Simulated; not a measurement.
C₆H₂₂Si₆, a cluster cut from zinc blende SiC (hydrogen-capped) was relaxed with PBE-D4 (def2-SVP) in these states: charge -1 doublet, neutral singlet. The geometries follow in no particular order.

A:

```tsv
atom	x (Å)	y (Å)	z (Å)
Si1	-0.731	-0.606	3.219
Si2	0.710	2.284	0.047
Si3	0.240	-3.038	1.408
Si4	1.659	-0.089	-1.722
Si5	-0.931	-0.423	0.068
Si6	0.470	2.503	-3.106
C7	-0.498	-2.483	3.065
C8	0.776	0.391	-0.110
C9	-1.720	0.030	1.733
C10	-0.250	3.000	-1.422
C11	-0.784	-2.313	-0.013
C12	0.702	0.622	-3.195
H13	0.620	0.064	3.250
H14	-1.434	-0.266	4.511
H15	2.113	2.839	0.045
H16	0.068	2.690	1.351
H17	1.663	-2.547	1.306
H18	0.275	-4.544	1.325
H19	3.058	0.474	-1.717
H20	1.778	-1.589	-1.839
H21	-1.818	0.061	-1.058
H22	1.810	3.171	-3.283
H23	-0.431	2.974	-4.221
H24	0.135	-2.852	3.901
H25	-1.493	-2.967	3.182
H26	1.403	0.015	0.732
H27	-1.846	1.131	1.814
H28	-2.740	-0.414	1.771
H29	-0.275	4.109	-1.346
H30	-1.303	2.648	-1.365
H31	-0.344	-2.625	-0.984
H32	-1.807	-2.747	0.031
H33	1.225	0.361	-4.140
H34	-0.299	0.139	-3.236
```

B:

```xyz
34

Si    1.709   -0.979    2.824
Si   -1.951   -1.540   -0.223
Si    1.849    2.086    2.021
Si   -1.818    1.394   -0.991
Si    0.829   -0.041   -0.011
Si   -2.301   -0.735   -3.210
C     2.559    0.695    3.099
C    -1.069    0.092    0.164
C     1.657   -1.429    0.992
C    -1.687   -2.078   -2.028
C     1.795    1.584    0.203
C    -1.549    0.956   -2.822
H     0.351   -1.022    3.478
H     2.554   -2.037    3.558
H    -3.415   -1.571    0.168
H    -1.319   -2.636    0.653
H     0.514    2.558    2.541
H     2.796    3.291    2.164
H    -3.264    1.737   -0.698
H    -1.075    2.719   -0.749
H     1.051   -0.436   -1.483
H    -3.811   -0.665   -3.204
H    -1.920   -1.129   -4.646
H     2.501    0.979    4.174
H     3.646    0.583    2.863
H    -1.291    0.377    1.217
H     1.082   -2.373    0.856
H     2.696   -1.620    0.615
H    -2.211   -3.039   -2.228
H    -0.598   -2.253   -2.200
H     1.299    2.387   -0.390
H     2.837    1.478   -0.196
H    -1.993    1.737   -3.479
H    -0.453    0.931   -3.034
```

**Question.** Judge from the bond lengths which geometry belongs to which state (an estimate).

**Answer.** A is the neutral singlet (Si1–H14 1.509 Å, Si3–H18 1.509 Å, Si5–H21 1.512 Å); B is the charge -1 doublet (Si1–H14 1.539 Å, Si3–H18 1.539 Å, Si5–H21 1.541 Å).

At PBE-D4/def2-SVP the highest occupied level of the relaxed charge -1 doublet lies above zero (up to 2.30 eV). By energy differences it is unbound by 0.95 eV (each at its own geometry, against the charge 0 singlet, at PBE0-D4/def2-TZVP) and held by the finite basis.

Of two timed runs behind this (PBE-D4/def2-SVP relaxation; inputs of 34 atoms), the shorter needed 15 s of wall time and the longer 85 s, on one NVIDIA H100 GPU, with 2 threads of AMD EPYC 7R13. Launch command: `dft run in.yaml --threads 2 --pin off --events-out ev --progress --plain --max-ram 32768MiB --backend cuda --devices 0, --max-vram 18GiB`. The hosts and some GPUs were shared with other jobs. The program was a development build.
